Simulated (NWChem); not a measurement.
AlNH$_{5}$O$_{2}$Cl; SMILES of its parts N.[OH][Al]([OH])[Cl]

```xyz
10

Al    -0.0232     0.2896     0.2220
Cl    -0.2762    -1.8505     0.0081
O     -1.4225     1.1065     0.8286
H     -2.1023     0.5830     1.2700
O      1.5606     0.8700     0.6057
H      1.8964     0.7997     1.5069
N      0.0552     0.9109    -1.6992
H     -0.6647     1.6115    -1.8798
H     -0.0659     0.1415    -2.3582
H      0.9720     1.3342    -1.8523
```
Atoms are numbered in this order, from 1.

Results from NWChem. Pople sets run with spherical d functions. Structure relaxed at the B3LYP/6-31G* (spherical d) level. B3LYP is NWChem's, with the RPA form of VWN correlation. Atomic charges in e: unrestrained fits to the electrostatic potential beside Mulliken populations; buried atoms are poorly determined by the fit.

For level Hartree-Fock/6-31G*:

| Quantity | Result |
|---|---|
| ESP Al1 | 1.18 |
| Mulliken Al1 | 1.26 |
| ESP O3 | -0.90 |
| Mulliken O3 | -0.96 |
| ESP O5 | -0.94 |
| Mulliken O5 | -0.96 |
| ESP N7 | -0.55 |
| Mulliken N7 | -1.10 |

Estimate the same quantities for level B3LYP/def2-SVP.

The ESP Al1 is 0.88. The Mulliken Al1 comes out as 0.70 and the ESP O3 is -0.77. The Mulliken O3 is -0.48 and the ESP O5 is -0.80. The Mulliken O5 is -0.49. The ESP N7 is -0.38. The Mulliken N7 comes out as -0.20.
